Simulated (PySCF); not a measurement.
A species of formula C9H10O has this rotational fingerprint, computed with PBE0-D3(BJ)/def2-SVP geometry optimisation, gas phase in PySCF 2.14.0:

```
Rotational constants : A = 4466, B = 674.9, C = 593.9 MHz
Dipole components    : |μa| = 0.64 D, |μb| = 0.64 D, |μc| = 0.87 D
Inertial defect      : -11.02 u·Å²
κ                    : -0.96
```

Question: Which candidate fits, each taken in the one conformer that was computed?
A. `[CH3:1][CH2:2][c:3]1[cH:4][cH:5][c:6]([CH:7]=[O:8])[cH:9][cH:10]1` with C1–C2–C3–C4 -84°, C5–C6–C7–O8 0°
B. `[CH3:1][CH2:2][c:3]1[cH:4][cH:5][cH:6][cH:7][cH:8][c:9]1=[O:10]` with C1–C2–C3–C4 -99°
C. `[CH2:1]=[CH:2][c:3]1[cH:4][cH:5][c:6]([CH2:7][OH:8])[cH:9][cH:10]1` with C1–C2–C3–C4 178°, C5–C6–C7–O8 -26°, C6–C7–O8–H -59°
D. `[CH3:1][O:2][c:3]1[cH:4][cH:5][cH:6][c:7]2[c:8]1[CH2:9][CH2:10]2` with C1–O2–C3–C4 0°

Answer: C. It is C=Cc1ccc(CO)cc1, a near-prolate asymmetric top, point group C1. The candidates at the same level (rigid rotor, commonest isotopes):

| SMILES | A (MHz) | B (MHz) | C (MHz) | μa (D) | μb (D) | μc (D) | Δ (u·Å²) | point group | rotor |
| --- | --- | --- | --- | --- | --- | --- | --- | --- | --- |
| CCc1cccccc1=O | 2280 | 1103 | 789.3 | 2.52 | 2.70 | 0.08 | -39.58 | C1 | asymmetric top |
| COc1cccc2c1CC2 | 2287 | 1182 | 791.1 | 0.99 | 0.23 | 0.00 | -9.69 | Cs | asymmetric top |
| CCc1ccc(C=O)cc1 | 3981 | 688.7 | 621.2 | 3.46 | 1.38 | 0.16 | -47.24 | C1 | near-prolate asymmetric top |
| C=Cc1ccc(CO)cc1 | 4466 | 674.9 | 593.9 | 0.64 | 0.64 | 0.87 | -11.02 | C1 | near-prolate asymmetric top |

`COc1cccc2c1CC2` has B 75 % too high; `CCc1ccc(C=O)cc1` has A 11 % too low; `CCc1cccccc1=O` has B 63 % too high. No structure here is proved a minimum.

Timing: 4 timed runs behind this (PBE0-D3(BJ)/def2-SVP geometry optimisation; inputs of 20 atoms) took 89 s to 18 min of wall time each, on one thread of Arm Neoverse V2 or Intel Xeon Platinum 8559C (where recorded). Some hosts were shared, so the times are rough.
